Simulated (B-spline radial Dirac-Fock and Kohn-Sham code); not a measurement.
# 2s emission of Lr⁺

System: Lr⁺ in the configuration 1s2 2s2 2p6 3s2 3p6 3d10 4s2 4p6 4d10 4f14 5s2 5p6 5d10 5f14 6s2 6p6 7s2.

Input file task.json (cfg lists n, l and occupation; rrms is the nuclear radius in fm):

```json
{"items": [{
  "Z": 103,
  "q": 1,
  "cfg": [[1, 0, 2], [2, 0, 2], [2, 1, 6], [3, 0, 2], [3, 1, 6], [3, 2, 10], [4, 0, 2], [4, 1, 6], [4, 2, 10], [4, 3, 14], [5, 0, 2], [5, 1, 6], [5, 2, 10], [5, 3, 14], [6, 0, 2], [6, 1, 6], [7, 0, 2]],
  "A": 266,
  "rrms": 5.9465,
  "do": ["binding", "quiet", "decay"],
  "holes": ["K", "L1", "L2", "L3", "M1", "M2", "M3", "M4", "M5", "N1", "N2", "N3", "N4", "N5", "N6", "N7"]
}]}
```

Run with: `python xray_run.py task.json out`

Level of theory: a relativistic independent-particle model: LDA orbitals of the hole state, radiative multipoles to third order, Auger rates from the Coulomb interaction with a continuum orbital, Dirac-Fock energies; a radial atomic solver.

```
 line  multipole  energy (eV)  width (meV)  share (%)
L1-L3         E1       7734.2          467       10.5
L1-M2         E1      22610.6         1640       36.8
L1-M3         E1      24221.8          994       22.3
L1-M4         E2      24913.8         96.2       2.16
L1-M5         E2      25212.7          142       3.18
L1-N2         E1      28119.4          456       10.2
L1-N3         E1      28566.1          343       7.70
L1-N4         E2      28897.1         17.8      0.401
L1-N5         E2      28975.0         28.9      0.649
L1-N7         E3      29433.4        0.566     0.0127
L1-O2         E1      29662.9          124       2.79
L1-O3         E1      29779.2         95.5       2.15
L1-O4         E2      29912.5         3.75     0.0843
L1-O5         E2      29929.8         6.13      0.138
L1-P2         E1      30047.2         21.8      0.489
L1-P3         E1      30066.7         14.6      0.328
```

The listed lines hold 100.0 % of the radiative rate. The radiative width is 4.45 eV in the length form and 4.49 eV in the velocity form; the two differ because the transition energies are not eigenvalue differences of the potential that gave the orbitals.

Values without a named source are computed, but for edge energies of neutral atoms, which are taken from tables.
